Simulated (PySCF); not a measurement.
# Dipole moment and polarisability of `CCC#CC(=O)C(F)(F)F`

Compound: C6H5F3O.
Geometry (GFN2-xTB, Å), atoms numbered from 1 in this order:
```
atom  x, y, z in Å
C1    -2.282    0.965    0.380
C2    -2.002   -0.491    0.004
C3    -0.594   -0.741   -0.129
C4     0.597   -0.915   -0.231
C5     1.996   -1.091   -0.345
O6     2.600   -2.089   -0.625
C7     2.742    0.253   -0.050
F8     2.463    0.699    1.186
F9     4.064    0.138   -0.146
F10    2.355    1.216   -0.903
H11   -1.893    1.637   -0.380
H12   -1.811    1.210    1.328
H13   -3.353    1.124    0.471
H14   -2.399   -1.166    0.768
H15   -2.487   -0.742   -0.945
```

Level: PBE0/def2-SVPD (PySCF), static field, nuclei fixed, core orbitals frozen in the response. The polarisability tensor in these axes (au):

```
x   111.68 -10.86  -5.49
y   -10.86  69.87   4.02
z    -5.49   4.02  57.17
```

Question: Diagonalise the tensor; give its mean and Δα, where Δα² is half the sum of the squared differences of the eigenvalues.

Answer: Principal values 55.90, 67.80 and 115.02 au; mean 79.57 au = 11.79 Å³ = 13.12 × 10⁻⁴⁰ C²·m²/J; Δα = 54.16 au (68 % of the mean).

Question: What is the dipole moment, and where does it point?

Answer: (-4.87, 0.94, 0.48) D, 4.98 D in size, pointing from the negative to the positive side. Measured along this direction, the outermost atoms are F9 at the negative end and H13 at the positive end.

Question: What would n − 1 = 2πNα be for an ideal gas of these molecules at 500 K and 1 atm, electronic part alone?

Answer: N = p/kT = 1.4678 × 10¹⁹ cm⁻³, so n − 1 = 2π × N × 11.79 × 10⁻²⁴ cm³ = 1087 × 10⁻⁶ at long wavelengths.

Question: Along which axes do the principal values lie, and how far do the nuclei extend along each?

Answer: Largest value along (0.96, -0.24, -0.11), where the nuclei span 7.46 Å; middle along (0.26, 0.94, 0.22), 3.11 Å; least along (0.05, -0.24, 0.97), 2.16 Å. The response follows the extents in order.

Question: Find the Langevin capture rate constant for NH4+ (18.034 u) meeting this molecule (150.029 u), k = 2.342 × 10⁻⁹ cm³/s × √(α in Å³ / reduced mass in u).

Answer: The reduced mass is 16.10 u, so k = 2.00 × 10⁻⁹ cm³/s. The formula leaves out the permanent dipole, which adds to the capture rate.

Question: What depolarisation ratio follows for Rayleigh scattering of linearly polarised light, taking the static tensor?

Answer: ρ = 3Δα²/(45ᾱ² + 4Δα²) = 8800.1/(284922 + 11733.5) = 0.0297.

Geometry: GFN2-xTB; no solvent, vibrations or thermal averaging.

The TDDFT PBE0/def2-SVPD run behind this (15 atoms in its input) took 1.7 min on one thread of Intel Xeon at 2.7 GHz, with a peak memory of 1 GiB. The host was shared, so the time is rough.
